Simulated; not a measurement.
Reaction 2 R1 → P1, each structure at its B3LYP-D3(BJ)/def2-SVP stationary point, reached from a drawn start (curvature not checked).
R1: O4Ru (SMILES [O]=[Ru](=[O])(=[O])=[O]), charge 0, multiplicity 1.
P1, O8Ru2 (SMILES [O]=[Ru](=[O])(=[O])=[O].[O]=[Ru](=[O])(=[O])=[O]) (charge 0, multiplicity 1, Z-matrix in Å and degrees):
```
O
Ru 1 1.6794
O 2 1.6777 1 109.42
O 2 1.6777 3 109.38 1 119.86
O 2 1.6794 3 109.42 4 119.86
O 1 3.0133 2 93.84 3 -147.27
Ru 6 1.6794 1 93.84 2 109.15
O 7 1.6777 6 109.42 1 -147.27
O 7 1.6777 8 109.38 6 119.86
O 7 1.6794 8 109.42 9 119.86
```

P less R. No zero-point or thermal terms; no spin–orbit coupling. One arrangement of each flexible species, with no search for the lowest. No counterpoise correction.

Correlated levels freeze the cores. CBS: X⁻³ extrapolation of the correlation energy, Hartree–Fock from the larger set.

The values were computed with Gaussian orbitals. Each number belongs to the level named beside it. Elements past Kr take the def2 small-core potentials, without spin–orbit coupling.

Problem. Predict the reaction energy from SCS-MP2/def2-TZVPPD.

Solution. -4.1 kcal/mol

Problem. What is the computed reaction energy (CCSD(T)/def2-SVPD)?

Solution. -7.1 kcal/mol

Problem. What reaction energy does MP2/CBS(def2-TZVPPD, def2-QZVPPD) + ΔCCSD(T)/def2-SVPD give?

Solution. -4.0 kcal/mol
